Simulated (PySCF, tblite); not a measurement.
Isomers of [C6H17P2]+ (charge +1), one GFN2-xTB conformer each. Single-point energies are computed at PBE0/pcSseg-1 (PySCF, gas phase, no added dispersion term), electronic only.

```tsv
SMILES	GFN2-xTB relative energy (kJ/mol)
CC(C)(C)[P+](C)(C)P	0.0
CCC[P+](C)(C)CP	49.9
CCCC[P@@H+](C)CP	81.9
CCC[P@H+](C)CCP	70.0
CCCC[P+](C)(C)P	21.3
CCCC[PH2+]CCP	106.3
CCC[P@+](C)(P)CC	20.8
CC(C)P([PH3+])C(C)C	85.2
```

Conformers: `[CH3:1][C:2]([CH3:3])([CH3:4])[P+:5]([CH3:6])([CH3:7])[PH2:8]` (charge +1) with C2–P5–P8–H -176° and 91°; `[CH3:1][CH2:2][CH2:3][P+:4]([CH3:5])([CH3:6])[CH2:7][PH2:8]` (charge +1) with C1–C2–C3–P4 63°, C2–C3–P4–C5 -87°, C3–P4–C7–P8 54°, P4–C7–P8–H -172° and 95°; `[CH3:1][CH2:2][CH2:3][CH2:4][P@@H+:5]([CH3:6])[CH2:7][PH2:8]` (charge +1) with C1–C2–C3–C4 175°, C2–C3–C4–P5 56°, C3–C4–P5–C6 52°, C4–P5–C7–P8 64°, P5–C7–P8–H 83° and 176°; `[CH3:1][CH2:2][CH2:3][P@H+:4]([CH3:5])[CH2:6][CH2:7][PH2:8]` (charge +1) with C1–C2–C3–P4 174°, C2–C3–P4–C5 59°, C3–P4–C6–C7 -49°, P4–C6–C7–P8 -42°, C6–C7–P8–H -80° and -174°; `[CH3:1][CH2:2][CH2:3][CH2:4][P+:5]([CH3:6])([CH3:7])[PH2:8]` (charge +1) with C1–C2–C3–C4 -69°, C2–C3–C4–P5 179°, C3–C4–P5–C6 -79°, C4–P5–P8–H -88° and 179°; `[CH3:1][CH2:2][CH2:3][CH2:4][PH2+:5][CH2:6][CH2:7][PH2:8]` (charge +1) with C1–C2–C3–C4 64°, C2–C3–C4–P5 171°, C3–C4–P5–C6 177°, C4–P5–C6–C7 158°, P5–C6–C7–P8 39°; `[CH3:1][CH2:2][CH2:3][P@+:4]([CH3:5])([PH2:6])[CH2:7][CH3:8]` (charge +1) with C1–C2–C3–P4 -175°, C2–C3–P4–C5 179°, C3–P4–P6–H 163° and 70°, C3–P4–C7–C8 -53°; `[CH3:1][CH:2]([CH3:3])[P:4]([PH3+:5])[CH:6]([CH3:7])[CH3:8]` (charge +1) with C1–C2–P4–P5 65°, C2–P4–C6–C7 -50°.

Q: What does PBE0/pcSseg-1 give for the same structures?

A: 
```tsv
SMILES	PBE0/pcSseg-1 E (Eh)	PBE0/pcSseg-1 (kJ/mol)	GFN2-xTB (kJ/mol)	point group
CC(C)(C)[P+](C)(C)P	-920.75408	0.0	0.0	C1
CCC[P@+](C)(P)CC	-920.75240	4.4	20.8	C1
CCCC[P+](C)(C)P	-920.75139	7.1	21.3	C1
CCC[P+](C)(C)CP	-920.74854	14.5	49.9	C1
CCCC[P@@H+](C)CP	-920.72850	67.2	81.9	C1
CCC[P@H+](C)CCP	-920.72846	67.3	70.0	C1
CCCC[PH2+]CCP	-920.70482	129.3	106.3	C1
CC(C)P([PH3+])C(C)C	-920.70394	131.6	85.2	C1
```

Both levels put the same isomer lowest; measured from each level's own lowest isomer, the values differ by up to 46.4 kJ/mol (CC(C)P([PH3+])C(C)C: 85.2 against 131.6). Neighbours under 21 kJ/mol apart (CC(C)(C)[P+](C)(C)P and CCC[P@+](C)(P)CC; CCC[P@+](C)(P)CC and CCCC[P+](C)(C)P; CCCC[P+](C)(C)P and CCC[P+](C)(C)CP; CCCC[P@@H+](C)CP and CCC[P@H+](C)CCP; others) can change places with a better method, another conformer or zero-point energy.

Q: Which frontier levels and rotational constants go with these structures?

A: 
```csv
SMILES,"HOMO (eV, PBE0/pcSseg-1)",LUMO (eV),"A, B, C (MHz)"
CC(C)(C)[P+](C)(C)P,-12.54,-4.56,"1618, 1152, 1018"
CCC[P@+](C)(P)CC,-12.53,-4.59,"1337, 1032, 769.0"
CCCC[P+](C)(C)P,-12.61,-4.69,"1937, 732.1, 641.8"
CCC[P+](C)(C)CP,-11.56,-3.74,"1434, 1145, 824.9"
CCCC[P@@H+](C)CP,-11.62,-4.04,"2164, 646.9, 556.3"
CCC[P@H+](C)CCP,-11.28,-4.01,"1551, 898.8, 685.6"
CCCC[PH2+]CCP,-11.51,-4.47,"4254, 444.8, 421.9"
CC(C)P([PH3+])C(C)C,-11.78,-5.62,"1621, 1104, 818.3"
```

Q: What happens when harmonic zero-point energies from GFN2-xTB frequencies are added?

A: 
| SMILES | ZPE (kJ/mol) | electronic (kJ/mol) | with ZPE (kJ/mol) |
| --- | --- | --- | --- |
| CC(C)(C)[P+](C)(C)P | 556.1 | 0.0 | 0.0 |
| CCC[P@+](C)(P)CC | 558.1 | 4.4 | 6.3 |
| CCCC[P+](C)(C)P | 557.6 | 7.1 | 8.6 |
| CCC[P+](C)(C)CP | 555.0 | 14.5 | 13.4 |
| CCCC[P@@H+](C)CP | 554.8 | 67.2 | 65.8 |
| CCC[P@H+](C)CCP | 555.4 | 67.3 | 66.5 |
| CCCC[PH2+]CCP | 555.7 | 129.3 | 128.9 |
| CC(C)P([PH3+])C(C)C | 558.2 | 131.6 | 133.7 |

The zero-point energies span 3.4 kJ/mol. The order is unchanged.

Q: As an exercise, what shares would exp(−E/RT) give at 1000 K from these electronic energies alone (no entropy, no degeneracies)?

A: RT = 8.314 kJ/mol: CC(C)(C)[P+](C)(C)P 45.6 %, CCC[P@+](C)(P)CC 26.9 %, CCCC[P+](C)(C)P 19.5 %, CCC[P+](C)(C)CP 7.9 %, CCCC[P@@H+](C)CP under 0.1 %, CCC[P@H+](C)CCP under 0.1 %, CCCC[PH2+]CCP under 0.1 %, CC(C)P([PH3+])C(C)C under 0.1 %.

Wall time of the runs with 25 atoms in the input, where recorded: PBE0/pcSseg-1 NMR shielding in PySCF (8 runs), 38 s to 2.7 min each. They ran on one thread of various Arm Neoverse and Intel Xeon processors (where recorded). Some hosts were shared with other jobs, which can slow a run.
